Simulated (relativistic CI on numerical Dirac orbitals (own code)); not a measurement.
Radial Dirac CI calculation of Am45+.

Command:

```sh
python run_levels.py task.json out
```

Input:

```
atom Am  Z=95  charge=45  electrons=50
nucleus A=243  rms_radius_fm=5.9048
hamiltonian dirac-coulomb  breit=on  qed=off  c_scale=1
orbitals kli  potential=per-configuration
slater_scale 1
correlation none
mixing on
grid step=0.0125 r_max=4.4
scf mixing=0.4 start=green max_iterations=150 tolerance=2e-08 node_fill=0.05
configurations
  [Kr] 4d10 4f4
  [Kr] 4d10 4f3 5s
  [Kr] 4d10 4f2 5s2
end
```

Output:

```
SCF 1: [Kr] 4d10 4f4
 iter      energy (Ha)   residual   last orbital (Ha)
    1    -28801.891542   8.67e+00   -149.37647
    2    -29096.011147   4.73e+00   -115.03487
    3    -29211.942165   3.05e-01    -82.21572
    4    -29212.618905   2.02e-01    -83.55491
    5    -29212.794599   8.59e-03    -82.24307
    6    -29212.794596   3.89e-04    -82.19490
    7    -29212.794620   2.70e-04    -82.19052
    8    -29212.794637   2.75e-05    -82.19146
    9    -29212.794639   3.07e-06    -82.19167
   10    -29212.794638   6.15e-08    -82.19165
   11    -29212.794638   1.28e-09    -82.19165
SCF 2: [Kr] 4d10 4f3 5s
 iter      energy (Ha)   residual   last orbital (Ha)
    1    -28801.324397   8.63e+00    -99.95283
    2    -29084.312029   4.71e+00    -83.86792
    3    -29196.843477   2.92e-01    -67.77941
    4    -29197.391338   1.95e-01    -67.89855
    5    -29197.554735   7.38e-03    -67.18654
    6    -29197.554813   5.95e-04    -67.17178
    7    -29197.554851   1.68e-04    -67.16965
    8    -29197.554858   2.68e-06    -67.17002
    9    -29197.554858   1.77e-06    -67.17002
   10    -29197.554858   1.59e-08    -67.17001
SCF 3: [Kr] 4d10 4f2 5s2
 iter      energy (Ha)   residual   last orbital (Ha)
    1    -28799.670916   8.52e+00    -99.95283
    2    -29071.836665   4.66e+00    -84.02810
    3    -29181.134549   2.72e-01    -68.03536
    4    -29181.572840   1.81e-01    -68.13970
    5    -29181.716978   6.05e-03    -67.47070
    6    -29181.717185   5.99e-04    -67.45822
    7    -29181.717202   1.38e-04    -67.45669
    8    -29181.717204   1.66e-06    -67.45701
    9    -29181.717204   1.08e-06    -67.45701
   10    -29181.717204   1.05e-08    -67.45701
orbital energies (Ha): 3d5/2 -213.4724  4s -124.1989  4p1/2 -118.1097  4p3/2 -106.4751  4d3/2 -96.9342  4d5/2 -94.6701  4f5/2 -82.8747  4f7/2 -82.1916
configuration averages (Ha): Dirac-Coulomb, Breit, QED
  4f4                         -29212.794638   41.618273    0.000000
  4f3 5s                      -29197.554858   41.665400    0.000000
  4f2 5s2                     -29181.717204   41.714555    0.000000
levels: no., configuration, term, J, E (cm-1), weight
   1 4f4                    5I   4                0.0  0.46
   2 4f4                    3F   2            52457.5  0.36
   3 4f4                    5I   5           105677.4  0.74
   4 4f4                    5I   4           138112.5  0.32
   5 4f4                    5I   6           145937.3  0.39
   6 4f4                    5F   1           147921.6  0.62
   7 4f4                    3P   0           155432.1  0.57
   8 4f4                    3K   7           156450.9  0.36
   9 4f4                    3G   3           161547.3  0.43
  10 4f4                    3M   8           162674.3  0.30
  11 4f4                    5G   2           165788.9  0.42
  12 4f4                    5G   3           172003.4  0.41
  13 4f4                    3P   2           181203.7  0.31
  14 4f4                    3G   5           199286.6  0.26
lowest total energy -29172.999500 Ha
end: converged
```

Against the reference input this run has: QED terms off. The reference run ends at -29143.091731 Ha with Breit and QED terms.
